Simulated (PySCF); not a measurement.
Bonds to the group Y in Y-Sn(OCH3)3. Gas-phase values, no solvent. Each species was relaxed from one start; no search for lower structures was made at this level. In the def2 sets, heavy atoms carry core potentials. Strings in code marks are SMILES.

The numbers are results of PBE0-D3(BJ)/def2-SVP (PySCF 2.14.0), not measurements. All candidates: neutral, multiplicity 1. Delta-SCF ions had no search for a lower state. 

```json
{
  "HOMO": "-7.70 eV",
  "vertical ionisation energy (Delta-SCF)": "9.41 eV",
  "LUMO": "-0.93 eV"
}
```

Problem. Say which member has these values.
A) `C[O][Sn]([O]C)([O]C)[CH]1CCCC1`
B) `C=C[CH2][Sn]([O]C)([O]C)[O]C`
C) `C[O][Sn]([CH2]C(F)(F)F)([O]C)[O]C`
D) `CCC[CH2][Sn]([O]C)([O]C)[O]C`

Solution. C, `C[O][Sn]([CH2]C(F)(F)F)([O]C)[O]C`. The others give `C[O][Sn]([O]C)([O]C)[CH]1CCCC1`: -7.29 eV, 8.86 eV, -0.59 eV; `CCC[CH2][Sn]([O]C)([O]C)[O]C`: -7.30 eV, 8.94 eV, -0.49 eV; `C=C[CH2][Sn]([O]C)([O]C)[O]C`: -7.05 eV, 8.66 eV, -0.91 eV
